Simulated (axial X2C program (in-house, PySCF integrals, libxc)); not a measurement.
LvC⁺ with a deliberately poor setting

Computed with an in-house all-electron X2C program for linear molecules (integrals from PySCF).

Input file and command:
```json
{
 "zs": [
  116,
  6
 ],
 "q": 1,
 "bas": [
  "dyall-v2z",
  "dyall-v2z"
 ],
 "levels": [
  "PBE0",
  "HF",
  "TPSSh",
  "TPSS"
 ],
 "cc": false,
 "r0": 2.42,
 "npts": 10,
 "nst": 2,
 "ntry": 6,
 "opt": {
  "maxit": 5
 }
}
```
```bash
python so2c_b.py task.json out
```

Keys: zs atomic numbers; q charge; bas basis sets; levels methods; cc coupled cluster on or off; r0 starting distance in Å; npts points on the curve; nst determinants followed; ntry starts of the search; maxit SCF iteration limit on the curve. HF also brings MP2.

Task: One numerical setting was spoiled on purpose. Which, and what came out?

Result: Too few iterations allowed. States: spin-free M_S = 1/2, Λ = 1; 2c Ω = 1/2. The apparent results, which are not to be taken for properties of LvC⁺:

```tsv
Hamiltonian	level	points converged	Re (Å)	ωe (cm⁻¹)	De (eV)	curve-fit residual (μEh)
spin-free	PBE0	0 of 13	n/a	n/a	n/a	n/a
spin-free	HF	0 of 13	n/a	n/a	n/a	n/a
spin-free	TPSSh	0 of 13	n/a	n/a	n/a	n/a
spin-free	TPSS	0 of 13	n/a	n/a	n/a	n/a
2c	PBE0	1 of 13	n/a	n/a	n/a	n/a
2c	HF	0 of 13	n/a	n/a	n/a	n/a
2c	TPSSh	6 of 13	n/a	n/a	n/a	n/a
2c	TPSS	5 of 13	2.500	380	1.00	1.1
```

Time and hardware: 9 timed runs behind this (inputs of 2 atoms; 6 unconverged or failed) lasted 5.4 to 35 s of wall time each (median 10 s), on one thread of Arm Neoverse V1. The hosts were shared with other jobs, which can slow a run.
